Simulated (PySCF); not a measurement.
## Cf⁺: excitation energy

Cf⁺ [Rn] 5f10 7s1 (high-spin determinant) → Cf⁺ [Rn] 5f9 7s2 (high-spin determinant), as a difference of total energies. Calculation: PySCF 2.14, in cc-pVDZ-X2C; scalar relativity by spin-free X2C-1e. Correlated levels: valence: [Xe] 4f14 5d10 frozen; valence and next inner shell: [Kr] 4d10 4f14 frozen. The calculations carry no spin-orbit coupling.

| method | excitation energy (eV) |
| --- | --- |
| UHF | 0.137 |
| LDA | 2.541 |
| PBE | 2.618 |
| PBE0 | 2.155 |
| r2SCAN | 2.784 |
| MP2 (valence) | 1.774 |
| SCS-MP2 (valence) | 1.650 |
| MP2 (valence and next inner shell) | 1.691 |
| SCS-MP2 (valence and next inner shell) | 1.500 |

Problem. How much does correlation contribute at MP2 (valence and next inner shell)?

Solution. 1.691 − (0.137) = 1.554 eV, measured against UHF.

A first-order spin-orbit estimate (lowest level to lowest level, LS coupling) adds 0.152 eV.

One determinant can mix LS terms or lose the atom's symmetry, so its energy needn't be that of a pure term.
